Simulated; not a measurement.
Reactions of C2H8SSi2, SMILES `C=C[SiH2][SiH2]S`.

Program: an electronic-structure code. Geometries: PBE0-D4/def2-TZVP. ΔE: electronic, gas phase. CBS: MP2 limit from def2 TZ/QZ plus the TZ coupled-cluster correction, frozen cores. This one scheme is used for every species. Functionals use def2-TZVPP. def2 core potentials past Kr. For Ge, I outer-core shells are correlated without core-valence functions, which leaves a few kJ/mol of doubt a bond. Scalar relativity is left out up to krypton. Each species was taken in one conformer, which may not be the lowest.

```json
{"reaction": "`C=C[SiH2][SiH2]S` + HI → `C=C[SiH2]I` + `[SiH3]S`", "ωB97M-V (kJ/mol)": "-87", "ωB97X-V (kJ/mol)": "-83", "PBE0-D4 (kJ/mol)": "-76", "MP2/CBS(def2) (kJ/mol)": "-100", "CCSD(T)/CBS(def2) (kJ/mol)": "-88"}
{"reaction": "`C=C[SiH2][SiH2]S` + `OBO` → `C=COBO` + `[SiH3][SiH2]S`", "ωB97M-V (kJ/mol)": "73", "ωB97X-V (kJ/mol)": "68", "PBE0-D4 (kJ/mol)": "73", "MP2/CBS(def2) (kJ/mol)": "87", "CCSD(T)/CBS(def2) (kJ/mol)": "79"}
{"reaction": "`C=C[SiH2][SiH2]S` + `[AlH2][SH]` → `C=C[SiH2][S][AlH2]` + `[SiH3]S`", "ωB97M-V (kJ/mol)": "-66", "ωB97X-V (kJ/mol)": "-61", "PBE0-D4 (kJ/mol)": "-55", "MP2/CBS(def2) (kJ/mol)": "-72", "CCSD(T)/CBS(def2) (kJ/mol)": "-63"}
{"reaction": "`C=C[SiH2][SiH2]S` + `[OH][AlH2]` → `[AlH2][O][SiH2]S` + `C=C[SiH3]`", "ωB97M-V (kJ/mol)": "-122", "ωB97X-V (kJ/mol)": "-118", "PBE0-D4 (kJ/mol)": "-100", "MP2/CBS(def2) (kJ/mol)": "-121", "CCSD(T)/CBS(def2) (kJ/mol)": "-118"}
{"reaction": "`C=C[SiH2][SiH2]S` + `OCS` → `SCO[SiH2]S` + `C=C[SiH3]`", "ωB97M-V (kJ/mol)": "-109", "ωB97X-V (kJ/mol)": "-104", "PBE0-D4 (kJ/mol)": "-88", "MP2/CBS(def2) (kJ/mol)": "-110", "CCSD(T)/CBS(def2) (kJ/mol)": "-104"}
{"reaction": "`C=C[SiH2][SiH2]S` + `N[SiH3]` → `C=C[SiH2]N[SiH3]` + `[SiH3]S`", "ωB97M-V (kJ/mol)": "-61", "ωB97X-V (kJ/mol)": "-57", "PBE0-D4 (kJ/mol)": "-43", "MP2/CBS(def2) (kJ/mol)": "-62", "CCSD(T)/CBS(def2) (kJ/mol)": "-58"}
{"reaction": "`C=C[SiH2][SiH2]S` + `C[SiH](F)[GeH3]` → `C[SiH2][SiH2]S` + `C=C[SiH](F)[GeH3]`", "ωB97M-V (kJ/mol)": "2", "ωB97X-V (kJ/mol)": "2", "PBE0-D4 (kJ/mol)": "3", "MP2/CBS(def2) (kJ/mol)": "4", "CCSD(T)/CBS(def2) (kJ/mol)": "3"}
{"reaction": "`C=C[SiH2][SiH2]S` + `[NH2][GeH3]` → `C=C[NH][GeH3]` + `[SiH3][SiH2]S`", "ωB97M-V (kJ/mol)": "36", "ωB97X-V (kJ/mol)": "31", "PBE0-D4 (kJ/mol)": "32", "MP2/CBS(def2) (kJ/mol)": "43", "CCSD(T)/CBS(def2) (kJ/mol)": "41"}
{"reaction": "`C=C[SiH2][SiH2]S` + `O[SiH](F)F` → `C=C[SiH2]O[SiH](F)F` + `[SiH3]S`", "ωB97M-V (kJ/mol)": "-111", "ωB97X-V (kJ/mol)": "-108", "PBE0-D4 (kJ/mol)": "-90", "MP2/CBS(def2) (kJ/mol)": "-109", "CCSD(T)/CBS(def2) (kJ/mol)": "-107"}
{"reaction": "`C=C[SiH2][SiH2]S` + H₂S → `S[SiH2]S` + `C=C[SiH3]`", "ωB97M-V (kJ/mol)": "-58", "ωB97X-V (kJ/mol)": "-54", "PBE0-D4 (kJ/mol)": "-47", "MP2/CBS(def2) (kJ/mol)": "-61", "CCSD(T)/CBS(def2) (kJ/mol)": "-54"}
```

Largest T1 diagnostic: 0.013, for `C=COBO`.

Wall-clock times of runs on species here (2 to 14 atoms): PBE0-D4/def2-TZVPP single point (25 runs), 0.25 to 5.5 s each on 2 to 4 threads, plus one NVIDIA H100 GPU for 2 of the runs; wB97X-V/def2-TZVPP single point (25 runs), 0.45 to 13 s each on 2 to 4 threads, plus one NVIDIA H100 GPU for 2 of the runs; PBE0-D4/def2-TZVP relaxation (25 runs), 0.6 s to 2.9 min each on 2 to 4 threads, plus one NVIDIA H100 GPU for 2 of the runs; PBE0-D4/def2-TZVP vibrational analysis (20 runs), 2.9 s to 3.1 min each on 2 to 4 threads, plus one NVIDIA H100 GPU for one of the runs. They ran on various AMD EPYC, Arm Neoverse and Intel Xeon processors (where recorded). Some hosts and some GPUs were shared with other jobs. The program was a development build.
